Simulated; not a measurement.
Program: an electronic-structure code.

input.yaml

```yaml
crystal:
  periodic: [false, false, false]
  atoms:
    - { symbol: Al, position_ang: [0.0, 0.0, 0.0] }
    - { symbol: H, position_ang: [0.0, 0.0, 1.91] }
    - { symbol: "N", position_ang: [1.6627, 0.0, -0.96] }
    - { symbol: H, position_ang: [2.1293, -0.9179, -1.2118] }
    - { symbol: H, position_ang: [2.1141, 0.9179, -1.2382] }
    - { symbol: "N", position_ang: [-1.6627, 0.0, -0.96] }
    - { symbol: H, position_ang: [-2.3316, -0.8164, -0.8614] }
    - { symbol: H, position_ang: [-1.9118, 0.8164, -1.5886] }
    - { symbol: F, position_ang: [0.0892, 1.8864, 0.6275] }
    - { symbol: H, position_ang: [0.0478, 1.0118, 1.7645] }
basis:
  gaussian: { orbitals: def2-SVP }
hamiltonian:
  xc: hf
neb:
  order_check: false
  images: 5
  f_tol: 0.05
  max_iterations: 8
  final_atoms:
    - { symbol: H, position_ang: [0.0478, 1.0118, 1.7645] }
    - { symbol: F, position_ang: [0.0892, 1.8864, 0.6275] }
    - { symbol: H, position_ang: [-1.9118, 0.8164, -1.5886] }
    - { symbol: H, position_ang: [-2.3316, -0.8164, -0.8614] }
    - { symbol: "N", position_ang: [-1.6627, 0.0, -0.96] }
    - { symbol: H, position_ang: [2.1141, 0.9179, -1.2382] }
    - { symbol: H, position_ang: [2.1293, -0.9179, -1.2118] }
    - { symbol: "N", position_ang: [1.6627, 0.0, -0.96] }
    - { symbol: H, position_ang: [0.0, 0.0, 1.91] }
    - { symbol: Al, position_ang: [0.0, 0.0, 0.0] }
  initial_path: idpp
```

Command:

```bash
$ dft run input.yaml --threads 1 --pin off --max-ram 2048MiB --backend cpu --events-out ev --progress --plain --runs-dir out
```

Problem. What happens when this is run?

Solution. The program refused the input.

```
Error: 8 input errors — fix all and re-run
  1. invalid value for `neb.final_atoms`: atom 0 is H but atom 0 of crystal.atoms is Al — the final endpoint must list the same atoms in the same order
  2. invalid value for `neb.final_atoms`: atom 1 is F but atom 1 of crystal.atoms is H — the final endpoint must list the same atoms in the same order
  3. invalid value for `neb.final_atoms`: atom 2 is H but atom 2 of crystal.atoms is N — the final endpoint must list the same atoms in the same order
  4. invalid value for `neb.final_atoms`: atom 4 is N but atom 4 of crystal.atoms is H — the final endpoint must list the same atoms in the same order
  5. invalid value for `neb.final_atoms`: atom 5 is H but atom 5 of crystal.atoms is N — the final endpoint must list the same atoms in the same order
  6. invalid value for `neb.final_atoms`: atom 7 is N but atom 7 of crystal.atoms is H — the final endpoint must list the same atoms in the same order
  7. invalid value for `neb.final_atoms`: atom 8 is H but atom 8 of crystal.atoms is F — the final endpoint must list the same atoms in the same order
  8. invalid value for `neb.final_atoms`: atom 9 is Al but atom 9 of crystal.atoms is H — the final endpoint must list the same atoms in the same order
```

The run behind this (10 atoms in its input) lasted 0.03 s of wall time on one thread of Intel Xeon Platinum 8259CL (Skylake/Cascade Lake). The host was shared, and the program was a development build.
